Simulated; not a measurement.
Relaxation path of [C4H11Ge]+ (intended: bonds 3 C–C, 1 C–Ge, 8 C–H, 3 Ge–H) (positions of C4 and Ge5 exchanged). Method: PBE0/def2-TZVP, restricted.

```xyz
16

C     -1.0484     1.4046     0.0693
C     -0.6283     0.0060    -0.0641
C     -1.1350    -0.9741     0.9063
C      2.1344    -0.1412    -0.1697
Ge     0.2378    -0.3864    -1.0893
H     -2.0694     1.4948    -0.3110
H     -0.4286     2.0839    -0.5140
H     -1.0852     1.7246     1.1102
H     -0.4880    -1.8468     0.9891
H     -2.1021    -1.3390     0.5471
H     -1.3106    -0.5353     1.8870
H      0.2400    -1.4445    -1.3454
H      0.3000     0.2747    -1.9513
H      2.1768    -1.1894     0.8960
H      3.0416    -0.3858    -1.3325
H      2.1648     1.2538     0.3724
```
Charge +1, spin multiplicity 1.

Energy above the end point at the optimiser's evaluations (trial steps that it rejected included):

```csv
evaluation,kcal/mol
1,420.97
2,155.95
3,38.75
4,7.46
5,1.68
6,0.65
7,0.38
8,0.13
9,0.05
10,0.01
11,0.07
12,0.00
13,0.00
14,0.00
15,0.00
16,0.00
```

Distances along the way (Å):

```csv
evaluation,C2–C4,C4–H12,C4–H13,Ge5–H14
1,2.77,2.58,2.59,2.89
4,2.96,2.94,2.95,2.55
7,3.03,2.94,2.94,2.55
10,3.11,2.93,2.93,2.55
13,3.11,2.93,2.93,2.55
16,3.12,2.93,2.93,2.55
```

Outcome: it rearranges, SMILES [CH3][GeH2][C+](C)C; not proven a minimum (small imaginary modes left: 13i cm⁻¹) (C1). Another start of this set ends 17.8 kcal/mol lower at this level (the intended structure, bonds 3 C–C, 1 C–Ge, 8 C–H, 3 Ge–H; Cs).
